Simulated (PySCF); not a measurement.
Ga(F)2(Cl)(OH2) (ClF₂GaH₂O), SMILES O.[F][Ga]([F])[Cl] (of its parts, which are bonded in the computed structure), neutral, multiplicity 1. Atoms are numbered in the order given.

```xyz
7

Ga     0.1188     0.1985     0.0000
F      0.8998     0.7241    -1.4843
F      0.8998     0.7241     1.4843
Cl    -1.9610    -0.2363     0.0000
O      1.2302    -1.5345     0.0000
H      1.8089    -1.4469     0.7781
H      1.8089    -1.4469    -0.7781
```
Charge 0, spin multiplicity 1.

Coordinates come from a r2SCAN-D4/def2-SVP optimisation. The structure was generated by enumeration; whether it is a known compound was not checked.

Calculation: PBE/def2-TZVP (PySCF).

ESP charges are fitted to the potential on shells at 1.4 to 2.0 van der Waals radii. Atomic charges (e):

```
atom  Mulliken    IAO  Löwdin  ESP fit
----  --------  -----  ------  -------
Ga1       0.66   1.11   -0.42     0.80
F2       -0.35  -0.53   -0.11    -0.40
F3       -0.35  -0.53   -0.11    -0.40
Cl4      -0.23  -0.29    0.22    -0.23
O5       -0.45  -0.57    0.00    -0.62
H6        0.36   0.40    0.21     0.43
H7        0.36   0.40    0.21     0.43
```
